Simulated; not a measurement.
Species: Rn II. Configuration: [Hg] 6p5. All-electron calculation, scalar-relativistic Kohn-Sham, BLYP, spin-unpolarised, spherical densities, finite nucleus; Fermi nuclear charge, rms radius 5.6915 fm. Program: a radial shooting solver on a logarithmic mesh with Libxc functionals.

Normalised radial functions P(r) = r R(r), r in bohr:

r              5d
0.00226    0.0001
0.003565   0.0005
0.00558    0.0016
0.008804   0.0051
0.01378    0.0158
0.02157    0.0460
0.03403    0.1211
0.05326    0.2585
0.08403    0.3975
0.1315     0.2815
0.2075    -0.2644
0.3248    -0.5752
0.5084     0.1376
0.8021     1.0361
1.255      0.8970
1.981      0.3046
3.1        0.0399
4.891      0.0013
7.656      0.0000

5d: eigenvalue -55.396 eV, 2 radial nodes at r = 0.171, 0.480 bohr, <r> = 1.08 bohr, 90 % of the charge inside 1.59 bohr.

Time and hardware: the calculation behind this needed 0.21 s of wall time on one thread (processor not recorded).
